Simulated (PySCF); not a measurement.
C$_{2}$H$_{8}$BN, singlet, geometry from GFN2-xTB.

Input for PySCF:
```python
from pyscf import gto, scf, dft, tdscf

mol = gto.Mole()
mol.atom = '''
    B     0.23009661   -1.15901279   -0.98530633
    H    -0.46390492   -1.25965689   -1.92417169
    H     1.09557682   -1.92211890   -0.78073706
    N     0.02410800   -0.12143369   -0.10323388
    C     0.81351176    0.10431123    1.08568386
    C    -1.00859470    0.87833523   -0.25031104
    H     1.29552777    1.08718994    1.04720049
    H     0.18118947    0.07330953    1.97959569
    H     1.58091833   -0.65963152    1.17213212
    H    -1.68314641    0.86527244    0.61263757
    H    -0.56880812    1.87915284   -0.31975764
    H    -1.58609438    0.68570363   -1.14996756
'''
mol.basis = '6-31g'
mol.verbose = 4
mol.build()

mf = dft.RKS(mol)
mf.xc = 'pbe'
mf.kernel()
td = mf.TDA()
td.nstates = 15
td.kernel()
td.analyze()
```

Task: Predict the nuclear repulsion energy from PySCF with PBE/6-31G, TDA.

Result: 122.3438 Eh

Task: Give the number of basis functions at the level PBE/6-31G, TDA.

Result: 52

Task: Give the HOMO energy at the level PBE/6-31G, TDA.

Result: -5.96 eV

Task: What is the computed dipole moment (PBE/6-31G, TDA)?

Result: 2.28 D
